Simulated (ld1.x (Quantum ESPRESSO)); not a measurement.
Pm: TM pseudisation with PBE, scalar-relativistic reference atom.

The input file (ld1.x (Quantum ESPRESSO) 7.5):

```
&input
   title='Pm', zed=61., rel=1, dft='PBE', iswitch=3,
   config='[Xe] 4f5 5d0 6s2 6p0',
   nld=4, rlderiv=3.50, eminld=-5.0, emaxld=5.0, deld=0.02
 /
 &inputp
   pseudotype=2, tm=.true., lloc=0,
   nlcc=.true., rcore=0.60,
   file_pseudopw='Pm.UPF', file_wfcaegen='ae.wfc', file_wfcncgen='nc.wfc', file_beta='beta', file_chi='chi'
 /
4
5P  2  1   6.00   0.00  2.25  2.25  0.0
5D  3  2   0.00   0.00  3.20  3.20  0.0
4F  4  3   5.00   0.00  0.80  0.80  0.0
5S  1  0   2.00   0.00  2.30  2.30  0.0
 &test
   configts(1)='4f5 5s2 5p6 5d0 6s2 6p0'
 /
```

Command:

```bash
ld1.x < Pm.in > Pm.out
```

Resulting log (shortened: banner, matrices, multipoles, cross overlaps and the repeated all-electron block are left out):

```
[... start of the log left out ...]
       r < 0.61 : rho core = a sin(br)/r    a=  74.54  b=   3.65

      Integrated core pseudo-charge :  24.05

      Wfc   5P  rcut= 2.257  Using Troullier-Martins method

      Wfc   5D  rcut= 3.203  Using Troullier-Martins method

      Wfc   4F  rcut= 0.810  Using Troullier-Martins method

     ------------------- End of pseudopotential generation -------------------

     Computing logarithmic derivative in   3.51801

       Warning: n=4, l=3 expected 0 nodes, found 1
       Setting wfc to zero for this iteration
       (This warning will only be printed once per wavefunction)

       Warning: n=1, l=0 expected 0 nodes, found 1
       Setting wfc to zero for this iteration
       (This warning will only be printed once per wavefunction)

       Warning: n=2, l=1 expected 0 nodes, found 1
       Setting wfc to zero for this iteration
       (This warning will only be printed once per wavefunction)

       Warning: n=2, l=0 expected 1 nodes, found 0
       Setting wfc to zero for this iteration
       (This warning will only be printed once per wavefunction)

 %%%%%%%%%%%%%%%%%%%%%%%%%%%%%%%%%%%%%%%%%%%%%%%%%%%%%%%%%%%%%%%%%%%%%%%%%%%%%%
     Error in routine run_pseudo (1):
     Errors in PS-KS equation
 %%%%%%%%%%%%%%%%%%%%%%%%%%%%%%%%%%%%%%%%%%%%%%%%%%%%%%%%%%%%%%%%%%%%%%%%%%%%%%

     stopping ...
```

The run stopped because the pseudo-atom solver did not find the valence states with the expected number of nodes, which is the usual sign of a ghost state.

The run took about 0.83 s on one core of a shared server CPU.
